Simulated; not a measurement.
Reactions of `C#[C][GeH2][CH2]Cl`.

Calculated with an electronic-structure code (gas phase, PBE0-D4/def2-TZVP geometries, no zero-point term in ΔE). CBS: MP2 limit from def2 TZ/QZ plus the TZ coupled-cluster correction, frozen cores. This one scheme is used for every species, atoms too. Functionals use def2-TZVPP. Open shells (•) are unrestricted, without spin–orbit coupling. Spin–orbit coupling would lower the free atoms: a little for C, Cl; clearly for Ge. Bonds to Ge, Se are less sure, by a few kJ/mol each and by 10 to 20 or more in all where they break to atoms, as the def2 sets lack core-valence functions. Scalar relativity is left out up to krypton. One conformer a species, not always the lowest.

```csv
reaction,CCSD(T)/CBS(def2) (eV)
`C#[C][GeH2][CH2]Cl` + `CC=S` → `CC(=S)CCl` + `C#[C][GeH3]`,0.04
`C#[C][GeH2][CH2]Cl` + HCl → `C#[C][GeH2][Cl]` + `CCl`,-0.89
`C#[C][GeH2][CH2]Cl` + CH₄ → `C#[C][GeH2][CH3]` + `CCl`,-0.05
`C#[C][GeH2][CH2]Cl` + H₂Se → `Cl[CH2][GeH2][SeH]` + acetylene,?
`C#[C][GeH2][CH2]Cl` + NH₃ → `C#[C][GeH2][NH2]` + `CCl`,-0.21
`C#[C][GeH2][CH2]Cl` + `O[SiH2]O` → `C#[C][GeH3]` + `O[SiH](O)CCl`,?
`C#[C][GeH2][CH2]Cl` + H₂O → `C#[C][GeH2][OH]` + `CCl`,-0.37
`C#[C][GeH2][CH2]Cl` → 3 C• + Cl• + Ge• + 5 H•,37.68
`C#[C][GeH2][CH2]Cl` + `BN=C` → `C#CBN=C` + `Cl[CH2][GeH3]`,?
`C#[C][GeH2][CH2]Cl` + H–F → `C#[C][GeH2][F]` + `CCl`,-0.72
```

Question: Fill in the missing values. (Best estimate.)

Answer: the program gave: `C#[C][GeH2][CH2]Cl` + H₂Se → `Cl[CH2][GeH2][SeH]` + acetylene: -0.43 eV; `C#[C][GeH2][CH2]Cl` + `O[SiH2]O` → `C#[C][GeH3]` + `O[SiH](O)CCl`: -0.20 eV; `C#[C][GeH2][CH2]Cl` + `BN=C` → `C#CBN=C` + `Cl[CH2][GeH3]`: -0.24 eV.

Largest T1 diagnostic: 0.016, for `BN=C`.

Wall-clock times of runs on species here (2 to 10 atoms): PBE0-D4/def2-TZVPP single point (23 runs), 0.15 to 4.7 s each; PBE0-D4/def2-TZVP relaxation (23 runs), 0.65 to 66 s each; CCSD(T)/def2-TZVPP single point (23 runs), 0.25 s to 4.3 min each; PBE0-D4/def2-TZVP vibrational analysis (20 runs), 0.8 s to 3.9 min each. They ran on 2 to 4 threads of various AMD EPYC, Arm Neoverse and Intel Xeon processors (where recorded). Some hosts were shared, and the program was a development build.
